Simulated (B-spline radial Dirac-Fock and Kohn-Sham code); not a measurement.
# Two-hole binding energies of Bk⁴⁵⁺

System: berkelium as Bk⁴⁵⁺, 1s2 2s2 2p6 3s2 3p6 3d10 4s2 4p6 4d10 4f6.

Method: Dirac-Fock (average of configuration) total-energy differences with a finite nucleus, the Breit interaction including its frequency dependence, and self-energy and vacuum-polarisation corrections. Computed with a B-spline atomic structure program. U is the two-hole binding energy less the two single-hole energies, the effective repulsion of the holes after relaxation. Each two-hole energy is an average over J within one jj subconfiguration.

| holes | E(a) (eV) | E(b) (eV) | E(ab) (eV) | U (eV) |
| --- | --- | --- | --- | --- |
| 1s⁻¹ 2p1/2⁻¹ | 133526.3 | 26336.1 | 160617.4 | 755.0 |
| 1s⁻¹ 2p3/2⁻¹ | 133526.3 | 21397.7 | 155458.0 | 534.0 |
| 1s⁻¹ 3d5/2⁻¹ | 133526.3 | 6053.0 | 139773.8 | 194.5 |
| 2s⁻¹ 2p1/2⁻¹ | 27229.7 | 26336.1 | 53963.0 | 397.1 |
| 2s⁻¹ 2p3/2⁻¹ | 27229.7 | 21397.7 | 48977.0 | 349.6 |
| 2p1/2⁻¹ 2p3/2⁻¹ | 26336.1 | 21397.7 | 48152.0 | 418.1 |
| 2s⁻¹ 3p1/2⁻¹ | 27229.7 | 8075.7 | 35510.1 | 204.6 |
| 2p1/2⁻¹ 3s⁻¹ | 26336.1 | 8477.9 | 35010.6 | 196.6 |
| 2s⁻¹ 3p3/2⁻¹ | 27229.7 | 6899.2 | 34309.4 | 180.5 |
| 2s⁻¹ 3d3/2⁻¹ | 27229.7 | 6281.9 | 33711.7 | 200.2 |
| 2p3/2⁻¹ 3p1/2⁻¹ | 21397.7 | 8075.7 | 29677.3 | 203.9 |
| 2p3/2⁻¹ 3d3/2⁻¹ | 21397.7 | 6281.9 | 27881.1 | 201.5 |
| 3d3/2⁻² | 6281.9 | 6281.9 | ? | ? |
| 4d3/2⁻² | 2690.8 | 2690.8 | 5455.3 | 73.7 |

Q: Give the missing two-hole energy and U.

A: E(ab) = 12722.8 eV and U = 159.1 eV.
